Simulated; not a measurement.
The numbers below are computed, except where a source is named.
Removal energies from the rutherfordium ion Rf36+, [Xe] 4f14, by Delta-SCF beside the eigenvalue of the level emptied. Code: a radial shooting solver on a logarithmic mesh with Libxc functionals. Model: Dirac Kohn-Sham, relativistic LDA (MacDonald-Vosko exchange, VWN5 correlation), spin-unpolarised, spherical densities, finite nucleus; Fermi nuclear charge, rms radius of each element as measured or else 0.836 A^(1/3) + 0.57 fm. Sub-shells are occupied by j as written (lower j first in brackets).

[
 {"removed from": "5p3/2", "final configuration": "[Kr] 4d10 4f14 5s2 5p(1/2: 2, 3/2: 3)", "Delta-SCF (eV)": "1334.3", "-eigenvalue (eV)": "1313.8"},
 {"removed from": "5p1/2", "final configuration": "[Kr] 4d10 4f14 5s2 5p(1/2: 1, 3/2: 4)", "Delta-SCF (eV)": "1492.5", "-eigenvalue (eV)": "1469.8"},
 {"removed from": "5s1/2", "final configuration": "[Kr] 4d10 4f14 5s1 5p6", "Delta-SCF (eV)": "1583.3", "-eigenvalue (eV)": "1560.3"},
 {"removed from": "4f7/2", "final configuration": "[Xe] 4f(5/2: 6, 7/2: 7)", "Delta-SCF (eV)": "1830.3", "-eigenvalue (eV)": "1792.8"}
]

Run times: 5 timed runs behind this took 0.27 s of wall time each, on one thread (processor not recorded).
